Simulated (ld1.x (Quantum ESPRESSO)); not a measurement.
How hard is this Se (Z = 34) TM potential?

ld1.x (Quantum ESPRESSO) 7.5 input, shortened:

```
&input
   title='Se', zed=34., rel=2, dft='PZ', iswitch=3,
   config='[Ar] 3d10 4s2 4p3', rel_dist='average'
 /
 &inputp
   pseudotype=2, tm=.true., lloc=0,
   nlcc=.false.
 /
2
4P  2  1   3.00   0.00  1.55  1.55  0.0
4S  1  0   2.00   0.00  1.50  1.50  0.0
 &test
   configts(1)='4s2 4p3'
 /
```

Open shells are filled in proportion to 2j + 1 (rel_dist='average').

The pseudo-atom Hamiltonian at the reference potential is diagonalised in spherical Bessel functions j_l(qr) that vanish at 20 bohr, with q² up to the cutoff. All-electron valence levels (Ry): 4p1/2 -1.1683, 4p3/2 -1.1347, 4s -1.9900.

Problem. How do the lowest levels (Ry) of each channel move with the cutoff, and are there ghosts?

Solution.

```csv
cutoff (Ry),p1/2 #1,p1/2 #2,p1/2 #3,p3/2 #1,p3/2 #2,s #1,s #2,d #1,f #1,f #2,Σ f·Δε (mRy)
8,-1.1646,-0.2392,-0.0835,-1.1100,-0.2270,-1.8253,-0.3593,-0.2745,-0.0488,0.0489,382.4
10,-1.1689,-0.2412,-0.0843,-1.1107,-0.2272,-1.8867,-0.3698,-0.2769,-0.0488,0.0489,255.5
15,-1.1698,-0.2440,-0.0858,-1.1244,-0.2300,-1.9605,-0.3834,-0.2775,-0.0488,0.0488,81.3
18,-1.1698,-0.2468,-0.0873,-1.1294,-0.2311,-1.9775,-0.3870,-0.2777,-0.0488,0.0488,37.5
25,-1.3595,-1.1634,-0.2293,-1.1340,-0.2324,-1.9799,-0.3877,-0.2787,-0.0488,0.0488,26.7
30,-2.5934,-1.1677,-0.2336,-1.1341,-0.2325,-1.9808,-0.3878,-0.2794,-0.0488,0.0488,20.2
35,-3.1428,-1.1677,-0.2341,-1.1342,-0.2325,-1.9836,-0.3881,-0.2799,-0.0488,0.0488,14.5
45,-3.2398,-1.1680,-0.2342,-1.1345,-0.2325,-1.9881,-0.3888,-0.2802,-0.0488,0.0488,4.5
50,-3.2834,-1.1681,-0.2343,-1.1346,-0.2326,-1.9893,-0.3890,-0.2802,-0.0488,0.0488,1.7
60,-3.5242,-1.1682,-0.2346,-1.1347,-0.2326,-1.9897,-0.3891,-0.2802,-0.0488,0.0488,0.8
70,-3.7932,-1.1682,-0.2348,-1.1347,-0.2326,-1.9897,-0.3891,-0.2802,-0.0488,0.0488,0.7
400,-3.9839,-1.1682,-0.2348,-1.1348,-0.2326,-1.9900,-0.3892,-0.2802,-0.0488,0.0488,0.0
```

Result: ghost state, extra bound levels that the all-electron valence spectrum of the same l lacks: p1/2 at -54.2 eV (a true bound ghost makes a file unfit for plane-wave use); 10 mRy is reached at 40 Ry and 1 mRy at 55 Ry.

Cost: the run behind this took 3.5 s of wall time on one thread (processor not recorded).
